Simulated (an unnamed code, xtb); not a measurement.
Species: PbBr, net charge 0, doublet state. SMILES: [Pb][Br]

Atoms: Pb1, Br2. Bonds: Pb1-Br2.

Optimised bond lengths (Å) and angles (degrees) at several levels: GFN-FF with xtb; r2SCAN/def2-TZVP with the unnamed code; B3LYP-D3(BJ)/def2-TZVP with the unnamed code.

| coordinate | GFN-FF | r2SCAN/def2-TZVP | B3LYP-D3(BJ)/def2-TZVP |
|---|---|---|---|
| Pb1-Br2 | 2.569 | 2.613 | 2.638 |
